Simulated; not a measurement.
Starting geometry of a relaxation: GeF2Cl2, start shape: tetrahedral.

```xyz
5

Ge     0.0878     0.0000     0.0621
F      0.0878     0.0000     1.8936
F      1.8146     0.0000    -0.5484
Cl    -0.9951     1.8756    -0.7036
Cl    -0.9951    -1.8756    -0.7036
```
Charge 0, spin multiplicity 1.

### Question
Describe the outcome of relaxing it with PBE0/def2-TZVP, restricted.

### Answer
After 5 energy evaluations the energy has fallen by 105.3 kJ/mol and the intended bonds are there, in a shape that is tetrahedral. The end point (C2v): minimum.

Final geometry:
Bonds (Å): Ge1–F2 1.705, Ge1–F3 1.705, Ge1–Cl4 2.097, Ge1–Cl5 2.097; angles (°): F2–Ge1–F3 106.1, F2–Ge1–Cl4 109.3, F2–Ge1–Cl5 109.3, F3–Ge1–Cl4 109.3, F3–Ge1–Cl5 109.3, Cl4–Ge1–Cl5 113.3.

Bonds are judged by distance (1.2 times the sum of covalent radii, 1.32 for bridging hydrogen, 1.5 where pieces are held stiffly; atoms across a flat four-ring of two O, N, S or halogen bridges, and doubly bridged s-block atoms, are not joined).

The first relaxation and Hessian took very roughly 2.8 core-minutes.
